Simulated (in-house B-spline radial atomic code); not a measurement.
Successive ionisation energies of darmstadtium; each step leads to the configuration of the next row (after the last: [Ar] 3d10 4s2 4p2). Dirac energy differences include first-order Breit, QED and recoil terms. NIST's values go from ground level to ground level; the uncertainty of those that are theory runs from under 0.1 % in few-electron ions to several per cent in heavy many-electron ones. Computed with an all-electron radial atomic-structure program (B-spline basis): Dirac-Hartree-Fock, average of the configuration, finite nuclei.

For ions that NIST doesn't list, the configuration is carried over from the isoelectronic series.

```json
{"ion": "Ds62+", "configuration": "[Kr] 4d10 4f2", "ionisation energy (eV)": "3986.7", "tabulated value (eV)": "-", "tabulated kind": "-", "computed minus tabulated (eV)": "-", "highest orbital": "4f7/2", "largest mean radius (bohr)": "0.25518"}
{"ion": "Ds63+", "configuration": "[Kr] 4d10 4f1", "ionisation energy (eV)": "4088.1", "tabulated value (eV)": "-", "tabulated kind": "-", "computed minus tabulated (eV)": "-", "highest orbital": "4f7/2", "largest mean radius (bohr)": "0.25415"}
{"ion": "Ds64+", "configuration": "[Kr] 4d10", "ionisation energy (eV)": "4645.6", "tabulated value (eV)": "4590", "tabulated kind": "tabulated theory", "computed minus tabulated (eV)": "56", "highest orbital": "4d5/2", "largest mean radius (bohr)": "0.25311"}
{"ion": "Ds65+", "configuration": "[Kr] 4d9", "ionisation energy (eV)": "4738.9", "tabulated value (eV)": "4680", "tabulated kind": "tabulated theory", "computed minus tabulated (eV)": "59", "highest orbital": "4d5/2", "largest mean radius (bohr)": "0.25224"}
{"ion": "Ds66+", "configuration": "[Kr] 4d8", "ionisation energy (eV)": "4832.8", "tabulated value (eV)": "4770", "tabulated kind": "tabulated theory", "computed minus tabulated (eV)": "63", "highest orbital": "4d5/2", "largest mean radius (bohr)": "0.25137"}
{"ion": "Ds67+", "configuration": "[Kr] 4d7", "ionisation energy (eV)": "4927.3", "tabulated value (eV)": "4870", "tabulated kind": "tabulated theory", "computed minus tabulated (eV)": "57", "highest orbital": "4d5/2", "largest mean radius (bohr)": "0.2505"}
{"ion": "Ds68+", "configuration": "[Kr] 4d6", "ionisation energy (eV)": "5022.5", "tabulated value (eV)": "4960", "tabulated kind": "tabulated theory", "computed minus tabulated (eV)": "62", "highest orbital": "4d5/2", "largest mean radius (bohr)": "0.24964"}
{"ion": "Ds69+", "configuration": "[Kr] 4d5", "ionisation energy (eV)": "5118.3", "tabulated value (eV)": "5060", "tabulated kind": "tabulated theory", "computed minus tabulated (eV)": "58", "highest orbital": "4d5/2", "largest mean radius (bohr)": "0.24878"}
{"ion": "Ds70+", "configuration": "[Kr] 4d4", "ionisation energy (eV)": "5214.7", "tabulated value (eV)": "5300", "tabulated kind": "tabulated theory", "computed minus tabulated (eV)": "-85", "highest orbital": "4d5/2", "largest mean radius (bohr)": "0.24793"}
{"ion": "Ds71+", "configuration": "[Kr] 4d3", "ionisation energy (eV)": "?", "tabulated value (eV)": "?", "tabulated kind": "tabulated theory", "computed minus tabulated (eV)": "?", "highest orbital": "?", "largest mean radius (bohr)": "?"}
{"ion": "Ds72+", "configuration": "[Kr] 4d2", "ionisation energy (eV)": "5409.5", "tabulated value (eV)": "5500", "tabulated kind": "tabulated theory", "computed minus tabulated (eV)": "-91", "highest orbital": "4d5/2", "largest mean radius (bohr)": "0.24624"}
{"ion": "Ds73+", "configuration": "[Kr] 4d1", "ionisation energy (eV)": "5507.8", "tabulated value (eV)": "5600", "tabulated kind": "tabulated theory", "computed minus tabulated (eV)": "-92", "highest orbital": "4d5/2", "largest mean radius (bohr)": "0.2454"}
{"ion": "Ds74+", "configuration": "[Ar] 3d10 4s2 4p6", "ionisation energy (eV)": "?", "tabulated value (eV)": "?", "tabulated kind": "tabulated theory", "computed minus tabulated (eV)": "?", "highest orbital": "?", "largest mean radius (bohr)": "?"}
{"ion": "Ds75+", "configuration": "[Ar] 3d10 4s2 4p5", "ionisation energy (eV)": "?", "tabulated value (eV)": "?", "tabulated kind": "tabulated theory", "computed minus tabulated (eV)": "?", "highest orbital": "?", "largest mean radius (bohr)": "?"}
{"ion": "Ds76+", "configuration": "[Ar] 3d10 4s2 4p4", "ionisation energy (eV)": "6470.5", "tabulated value (eV)": "6190", "tabulated kind": "tabulated theory", "computed minus tabulated (eV)": "280", "highest orbital": "4p3/2", "largest mean radius (bohr)": "0.24272"}
{"ion": "Ds77+", "configuration": "[Ar] 3d10 4s2 4p3", "ionisation energy (eV)": "6570.2", "tabulated value (eV)": "6280", "tabulated kind": "tabulated theory", "computed minus tabulated (eV)": "290", "highest orbital": "4p3/2", "largest mean radius (bohr)": "0.24187"}
```

Problem. Fill in the row of Ds71+.

Solution. ionisation energy (eV): 5311.8; tabulated value (eV): 5400; computed minus tabulated (eV): -88; highest orbital: 4d5/2; largest mean radius (bohr): 0.24708.

Problem. Fill in the row of Ds74+.

Solution. ionisation energy (eV): 6272.4; tabulated value (eV): 5990; computed minus tabulated (eV): 282; highest orbital: 4p3/2; largest mean radius (bohr): 0.24457.

Problem. Fill in the row of Ds75+.

Solution. ionisation energy (eV): 6371.2; tabulated value (eV): 6080; computed minus tabulated (eV): 291; highest orbital: 4p3/2; largest mean radius (bohr): 0.24358.

Where a p, d or f electron is removed, the computed value is a mean over both j, so it misses the tabulated one by a part of the spin-orbit splitting; averaging over terms and missing correlation add to the gap, relatively most at low charge.

Cost: 17 timed runs behind this took 0.4 to 1.6 s of wall time each (median 0.66 s), on one thread (processor not recorded).
